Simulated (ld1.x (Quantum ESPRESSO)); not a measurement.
# Building the TM potential for Rb (PBE, scalar-relativistic).

| Quantity | Value |
| --- | --- |
| Element | rubidium (Rb) |
| Generator | ld1.x (Quantum ESPRESSO) 7.5 |
| Type | norm-conserving Troullier–Martins (Kleinman–Bylander form) |
| Functional | PBE |
| Relativity | scalar-relativistic |
| Frozen core | [Ar] 3d10 4s2 |
| Valence charge | 7 |
| Reference configuration | 4p6 4d0 5s0 5p1 |
| Partial waves | 4p (bound): rc 2.65 bohr; 4d (bound, empty): rc 4.20 bohr; 5s (bound, empty): rc 3.75 bohr |
| Local potential | the s channel |
| Core correction | a·sin(br)/r model core inside 2.00 bohr |

Occupied shells without a wave of their own: 5p. They enter only through the test configuration that unscreens the potential, and ld1.x also counts them in the model core charge.

Estimate the cutoffs (Ry, on a coarse ladder) from which the occupation-weighted sum of valence levels, in a spherical-Bessel basis at the reference potential, stays within 10 and 1 mRy of its value at 400 Ry.

15 Ry and 21 Ry.

Does the potential have ghost states?

No extra level below or beside the all-electron valence levels (p, d, s, f tested).

Which valence shell sets the plane-wave cutoff?

4p: its level needs 15 Ry to come within 1 mRy, against 8 Ry for 5p.

Tests: 4p6 4d0 5s1 5p0; 4p6 4d0 5s0 5p0; 4p6 4d0 5s0.5 5p0; 4p6 4d1 5s0 5p0; 4p6 4d0.5 5s0.5 5p0; 4p5 4d0 5s1 5p0. Which has the largest error in its energy relative to the reference configuration, and how large is it?

4p6 4d1 5s0 5p0, with +95 meV (all-electron minus pseudo) on +0.72 eV.

ld1.x takes every shell without a wave as core, so the model core holds the 5p electrons as well and exchange and correlation see them twice. This cancels in the reference configuration, but the file is broken for other ones, and its errors say nothing about a proper core correction.

Run time: the calculation behind this needed 5.1 s (wall time) on one thread (processor not recorded).
